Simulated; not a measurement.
Input file:

```yaml
crystal:
  periodic: [false, false, false]
  atoms:
    - { symbol: Si, position_ang: [-0.710214, -0.469422, -0.177595] }
    - { symbol: Cl, position_ang: [1.411108, 0.238036, -1.991124] }
    - { symbol: Cl, position_ang: [-0.159458, -2.390317, -0.589233] }
    - { symbol: Cl, position_ang: [-1.910113, -0.681142, 1.52964] }
    - { symbol: Cl, position_ang: [-1.903253, 0.587679, -1.451917] }
    - { symbol: H, position_ang: [1.303424, 0.629453, -0.291238] }
    - { symbol: "N", position_ang: [0.62695, 0.545633, 0.62089] }
    - { symbol: H, position_ang: [0.286204, 1.46419, 0.924769] }
    - { symbol: H, position_ang: [1.055352, 0.075688, 1.425806] }
basis:
  gaussian: { orbitals: def2-SVP }
hamiltonian:
  xc: b3lyp
phonons: {}
```

Command:

```bash
$ dft run input.yaml --threads 4 --pin off --max-ram 5120MiB --backend cpu --events-out ev --progress --plain --runs-dir out
```

Hardware: 4 threads of Arm Neoverse N1 (shared host).

**Question.** Roughly how long does this run take, and how much memory?

**Answer.** 2.1 min, with a peak of 0.32 GiB, for 0 ionic steps.
